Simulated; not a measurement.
C2H9OPSi can be A, `C[Si](C)(O)P`, or B, `C[SiH](C)OP`.

Isolated molecules relaxed with PBE0-D4/def2-TZVP; ΔE leaves out vibrations. CCSD(T)/CBS is the MP2 limit (def2-TZVPP, def2-QZVPP) plus CCSD(T) − MP2 in def2-TZVPP, frozen cores. DFT in def2-TZVPP. B3LYP here is the variant with VWN-RPA as its local correlation; programs differ in this. Each species was taken in one conformer, which may not be the lowest.

Q: Which is lower in electronic energy at CCSD(T)/CBS, and by how much? (Estimate.)

A: the program gave: A, by 7.4 kcal/mol.

Q: Give E(B) − E(A) in kcal/mol with PBE-D4, r2SCAN-D4, B3LYP-D4, HF/def2-TZVPP, B3LYP, MP2/def2-TZVPP, CCSD(T)/def2-TZVPP. (Best estimate.)

A: Computed: PBE-D4 10.2, r2SCAN-D4 8.5, B3LYP-D4 6.0, HF/def2-TZVPP 0.9, B3LYP 5.2, MP2/def2-TZVPP 7.8, CCSD(T)/def2-TZVPP 7.2. None reverses the order clearly.

Largest T1 diagnostic: 0.012.

The D4 term adds +0.8 kcal/mol with B3LYP and +0.4 kcal/mol with PBE0; it sums over pairs of atoms, weighted by their polarisabilities, and B3LYP, whose exchange is more repulsive, gets the larger term. In def2-TZVPP, CCSD(T) changes the Hartree–Fock value by +6.3 kcal/mol (the triples alone add +0.9 kcal/mol) and MP2 changes it by +6.8 kcal/mol.

Wall times of runs on species here (14 atoms): PBE-D4/def2-TZVPP single point (2 runs), 3.3 to 8.5 s each; CCSD(T)/def2-TZVPP single point (2 runs), 9.3 to 14 min each. They ran on 4 threads of AMD EPYC 9R14 or Arm Neoverse V2. The hosts were shared with other jobs. The program was a development build.
